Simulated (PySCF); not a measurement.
Spin states and ions at one geometry of [Tl(NC)2]−

PySCF 2.14.0, RKS r2SCAN, Tl def2-SVP with ECP60, N def2-SVP, C def2-SVP; non-relativistic Hamiltonian with scalar-relativistic core potentials where named; density fitting; no spin-orbit coupling; singlets restricted, open shells unrestricted. The geometry is relaxed for charge -1, singlet, vacuum:

```xyz
5

Tl    0.0000    0.0000   -0.6784
N     1.7978    0.0000    0.9209
C     2.9229    0.0000    1.2862
N    -1.7978    0.0000    0.9209
C    -2.9229    0.0000    1.2862
```

Energies count from the relaxed state; an electron taken off or put on is at rest in vacuum. Charges and spins are Mulliken's.

```tsv
state	energy (eV)	spin squared	charge on Tl1 (e)	spin on Tl1 (e)	dipole about the centre of mass (D)
charge -1, singlet, vacuum	0.00	0.00	0.32	0.00	8.32
charge -1, triplet, vacuum	3.34	2.01	-0.05	1.37	6.11
```

**Question.** What does the state charge 0, doublet, vacuum give?

**Answer.** energy (eV) 4.36, spin squared 0.76, charge on Tl1 (e) 0.66, spin on Tl1 (e) 0.18, dipole about the centre of mass (D) 4.55.

With an electron taken off (doublet) the charges change, summed by element, by Tl +0.34 e, N +0.09 e, C +0.57 e. The vertical ionisation energy is 4.36 eV, against −ε(HOMO) = 1.89 eV of the relaxed state. The level lies 2.5 eV too high, as is usual for semilocal functionals and global hybrids, which keep a self-interaction error.

Open shells may have lower solutions than those found.

No frequency check is given that shows the relaxed geometry to be a minimum.

Cost: 4 timed runs behind this (inputs of 5 atoms) took 4.6 to 30 s of wall time each, on 2 threads of Arm Neoverse V1. The hosts were shared with other jobs, which can slow a run.
